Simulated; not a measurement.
All-electron atom: Es35+ in [Kr] 4d10 4f14 5s2 5p2. Calculated with a radial shooting solver on a logarithmic mesh with Libxc functionals: scalar-relativistic Kohn-Sham, BLYP, spin-polarised, spherical densities, finite nucleus; open shells are filled with parallel spins first (spin-orbit coupling, left out, can overturn this in heavy ions); Fermi nuclear charge, rms radius 5.85 fm (estimated from 0.836 A^(1/3) + 0.57 fm).

Radial electron density D(r) = 4 pi r^2 rho(r):

r (bohr)   D(r) (e/bohr)   spin D(r)
0.000509           14.03   -0.000117
0.0005785          16.57   -0.000132
0.0006575          19.53   -0.000146
0.0007532          23.19   -0.000158
0.0008561          27.17   -0.000163
0.000973           31.74   -0.000157
0.001106           36.93   -0.000133
0.001257           42.81  -0.0000798
0.00144            49.84   0.0000280
0.001637           57.21    0.000204
0.00186            65.30    0.000492
0.002114           74.07    0.000948
0.002403           83.40     0.00165
0.002753           93.78     0.00281
0.003129           103.7     0.00445
0.003556           113.6     0.00689
0.004042           122.9      0.0105
0.00463            131.8      0.0160
0.005263           138.7      0.0236
0.005981           143.7      0.0343
0.006798           146.4      0.0491
0.007726           146.6      0.0695
0.008852           144.2      0.0988
0.01006            140.0       0.135
0.01143            134.8       0.182
0.013              130.0       0.238
0.01477            127.2       0.304
0.01692            128.3       0.381
0.01923            134.4       0.453
0.02186            145.7       0.513
0.02484            160.8       0.546
0.02824            177.1       0.538
0.03235            191.4       0.470
0.03677            198.0       0.349
0.04179            195.6       0.196
0.0475             185.0      0.0548
0.05398            170.4    -0.00796
0.06185            158.1      0.0803
0.07029            156.1       0.328
0.07989            165.2       0.670
0.0908             180.2       0.951
0.1032             191.3       0.990
0.1182             188.3       0.683
0.1344             169.7       0.223
0.1527             144.2     -0.0362
0.1736             125.1       0.240
0.1973             121.1        1.02
0.226              130.0        1.83
0.2569             137.5        1.87
0.292              132.0        1.05
0.3318             111.2       0.114
0.3802             80.51       0.214
0.4321             53.81        1.78
0.4911             34.37        3.94
0.5582             21.62        5.26
0.6344             12.99        4.95
0.7268             6.599        3.31
0.826              2.836        1.67
0.9388            0.9419       0.621
1.067             0.2318       0.166
1.213            0.04064      0.0311
1.389           0.004166     0.00340
1.579          0.0003070    0.000263

D(r) has 4 maxima, at r = 0.00731, 0.0380, 0.108, 0.263 bohr, and minima at 0.0154, 0.0675, 0.191 bohr, inside which lie 1.82, 10.75, 30.49 electrons.

The calculation behind this needed 0.33 s on one thread (processor not recorded).
